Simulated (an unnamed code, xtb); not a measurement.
One start, two levels: [Al(OSiH3)2]+, ligands placed rigidly round Al1: linear.

```xyz
11

Al     0.0214    -0.0021    -0.0090
O      0.5197     1.0542     1.1028
Si     1.0284     2.2056     2.3252
H      2.1186     2.8830     1.6310
H      1.4005     1.2959     3.4015
H     -0.1970     2.9739     2.5164
O     -0.4761    -1.0566    -1.1190
Si    -1.0362    -2.2023    -2.3209
H     -0.2750    -3.3895    -1.9333
H     -0.6354    -1.5491    -3.5661
H     -2.4686    -2.2130    -2.0285
```
Charge +1, spin multiplicity 1.

With GFN2-xTB (xtb) the first stationary point (not proven a minimum (small imaginary modes left: 10i cm⁻¹)) lies 0.03 kcal/mol below the start; the intended bonds are there, in a shape that is linear; point group D3.

### Question
What does B3LYP (VWN5)/def2-TZVP, restricted (unnamed code) give from the same start?

### Answer
The same connectivity: the first stationary point (very flat minimum (lowest mode 5 cm⁻¹; its symmetry is not resolved)) lies 4.32 kcal/mol below the start; the intended bonds are there, in a shape that is linear; point group D3.
Bonds (Å): Al1–O2 1.611, Al1–O7 1.611, O2–Si3 1.704, Si3–H4 1.472, Si3–H5 1.472, Si3–H6 1.472, O7–Si8 1.704, Si8–H9 1.472, Si8–H10 1.472, Si8–H11 1.472; angles (°): O2–Al1–O7 180.0, Al1–O2–Si3 180.0, O2–Si3–H4 105.9, O2–Si3–H5 105.9, O2–Si3–H6 105.9, H4–Si3–H5 112.8, H4–Si3–H6 112.8, H5–Si3–H6 112.8, Al1–O7–Si8 179.9, O7–Si8–H9 105.9, O7–Si8–H10 105.9, O7–Si8–H11 105.9, H9–Si8–H10 112.8, H9–Si8–H11 112.8 (the first ones only).  Bonds are judged by distance (1.2 times the sum of covalent radii, 1.32 for bridging hydrogen, 1.5 where pieces are held stiffly; atoms across a flat four-ring of two O, N, S or halogen bridges, and doubly bridged s-block atoms, are not joined).
